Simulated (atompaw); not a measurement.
# Scattering properties, PAW (atompaw) potential for Ra

```json
{
 "Element": "radium",
 "Generator": "atompaw 4.2.0.5",
 "Type": "PAW",
 "Functional": "PBEsol",
 "Relativity": "scalar-relativistic",
 "Frozen core": "[Xe] 4f14 5d10",
 "Valence charge": "10",
 "Reference configuration": "6s2 6p6 6d1 7s1 7p0",
 "Partial waves": "6s (bound); 7s (bound); 6p (bound); 7p (bound, empty); 6d (bound); 6d channel at 0.4 Ry",
 "Local potential": "bessel scheme, radius 2.30 bohr",
 "Core correction": "smooth core density matched at 2.90 bohr",
 "Augmentation charge": "besselshape compensation charge, radius 2.55 bohr; PAW radius 3.00 bohr; waves and projectors: bloechl"
}
```

The phase is arctan(r·u′/u) with u = r·R(r), unwrapped; energies in Ry, scanned from -5 to 5 Ry. A pole is an energy at which the radial function vanishes at the test radius. The pseudo phase is shifted by a multiple of π to meet the all-electron one at the reference energy, and phase errors are pseudo minus all-electron; the curves can meet again beyond the range given. Levels narrower than the energy grid can be missing from the lists of poles.

A narrow feature of the pseudo curve, probably an extra level, lies near 0.68 Ry in the d channel; the grid steps over it, so the window and error are not given (n/a).

Question: For each channel, where are the poles, and over which energies does the pseudopotential scatter like the atom?

Answer:

```tsv
channel	radius (bohr)	reference energy (Ry)	poles, all-electron	poles, pseudo	unbroken range about the reference energy with phases within 0.05 rad	phase error 1 Ry above the reference energy (rad)
s	3.02	-0.23	-2.39, 3.42	-2.39, 3.07	below 3.7	-0.015
p	3.02	-0.07	-0.73	-0.73, 4.79	the whole range	-0.001
d	3.02	-0.08	1.47	1.53	n/a	n/a
```

Phases in the p channel:

```
E (Ry)  all-electron  pseudo
 -5.00         1.405   1.405
 -4.52         1.394   1.394
 -4.04         1.379   1.379
 -3.56         1.360   1.359
 -3.08         1.332   1.331
 -2.60         1.286   1.286
 -2.12         1.190   1.190
 -1.64         0.790   0.790
 -1.16        -1.235  -1.235
 -0.68        -1.588  -1.588
 -0.20        -1.700  -1.700
  0.28        -1.783  -1.783
  0.76        -1.886  -1.887
  1.24        -2.075  -2.078
  1.72        -2.604  -2.627
  2.20        -3.778  -3.823
  2.68        -4.309  -4.334
  3.16        -4.491  -4.510
  3.64        -4.581  -4.598
  4.12        -4.635  -4.655
  4.60        -4.674  -4.697
```

The atompaw run behind this took 13 s on one thread (processor not recorded).
